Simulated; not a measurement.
Nb IV, configuration [Ar] 3d10 4s1 4p6 4d2 4f1 (not the ground configuration).

Method: scalar-relativistic Kohn-Sham, BLYP, spin-polarised, spherical densities, point nucleus; open shells are filled with parallel spins first (spin-orbit coupling, left out, can overturn this in heavy ions); computed with a radial shooting solver on a logarithmic mesh with Libxc functionals.

Energy parts (eV):
total: -103826.390
kinetic: 106910.707
electron-nucleus: -248600.738
Hartree: 41071.648
exchange-correlation: -3208.008

Orbitals (lengths in bohr, moments of r in powers of bohr):
orbital  occ.  eigenvalue (eV)   <1/r>
1s up       1        -18855.74   42.40
1s down     1        -18855.53   42.40
2s up       1        -2674.473   9.526
2s down     1        -2674.038   9.527
2p up       3        -2392.991   9.274
2p down     3        -2392.620   9.274
3s up       1        -481.1587   3.254
3s down     1        -480.7366   3.254
3p up       3        -389.1793   3.093
3p down     3        -388.7245   3.093
3d up       5        -238.8034   2.858
3d down     5        -238.2404   2.859
4s up       1         -98.2279   1.205
4s down     0         -95.3257   1.208
4p up       3         -73.3209   1.080
4p down     3         -70.4034   1.080
4d up       2         -37.5775  0.8216
4d down     0         -35.0113  0.8062
5s up       0         -29.3484  0.4931
5s down     0         -28.1729  0.4860
5p up       0         -23.0742  0.4277
4f up       1         -12.7050  0.3530

The highest occupied level is 4f up at -12.705 eV. The configuration is held as typed, so some empty levels lie below it. The density falls to 0.001 e/bohr^3 at r = 4.17 bohr. Spin moment in Bohr magnetons: 4. Summed over all electrons, <r^2> = 36.07 bohr^2, which gives a Langevin (diamagnetic) susceptibility term of -28.6 x 10^-6 cm^3/mol.

Cost: the run behind this took 0.27 s of wall time on one thread (processor not recorded).
